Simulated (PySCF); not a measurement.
Compound: C₅H₁₁As.
Bonds: C1–C2, C2–C3, C2–C4 (double), C4–C5, C5–As6. Hydrogens: H7, H8, H9 on C1; H10, H11, H12 on C3; H13 on C4; H14, H15 on C5; H16, H17 on As6.

Torsions of this conformer, `[CH3:1][C:2]([CH3:3])=[CH:4][CH2:5][AsH2:6]`: C2–C4–C5–As6 -93°, H–As6–C5–C4 -46°, H–As6–C5–C4 43°.

The closed-shell ground state was solved at several levels (PySCF, density fitting, gas phase). The structure is a single GFN2-xTB conformer in the gas phase; no vibrational or solvent corrections. The calculation is non-relativistic and has no spin–orbit coupling, an omission that weighs most on arsenic.

| level | basis functions | total energy (Eh) | HOMO (eV) | LUMO (eV) | gap (eV) | dipole (D) |
| --- | --- | --- | --- | --- | --- | --- |
| PBE0/pcSseg-1 | 181 | -2432.2227 | -6.25 | 0.27 | 6.52 | 1.07 |
| B3LYP/pcJ-1 (pcSseg-1 on As) | 286 | -2432.8363 | -6.03 | 0.09 | 6.12 | 0.96 |

Task: What might CAM-B3LYP/def2-SVPD (226 basis functions) give for the same quantities?

Result: Total energy -2432.5910 Eh, HOMO -7.48 eV, LUMO 1.04 eV, gap 8.52 eV, dipole 1.01 D.

Task: Over all these levels, which gives the widest orbital gap and which the narrowest?

Result: CAM-B3LYP/def2-SVPD (range-separated hybrid) has the widest, 8.52 eV, and B3LYP/pcJ-1 (pcSseg-1 on As) (global hybrid, 20 % exact exchange) the narrowest, 6.12 eV. Functional and basis both differ between the two, so the spread mixes both effects.

Task: How far do the dipole and the HOMO energy spread over the levels?

Result: The dipole runs from 0.96 to 1.07 D (mean 1.02 D) and the HOMO from -7.48 to -6.03 eV.

Time and hardware: 3 timed runs behind this (inputs of 17 atoms) took 34 s to 2.7 min of wall time each, on one thread of Arm Neoverse N1 or Arm Neoverse V2. For example: PBE0/pcSseg-1 NMR shielding, 34 s; TDDFT CAM-B3LYP/def2-SVPD, 2 min. The times give a sense of scale, and aren't a controlled comparison. The hosts were shared with other jobs, which can slow a run.
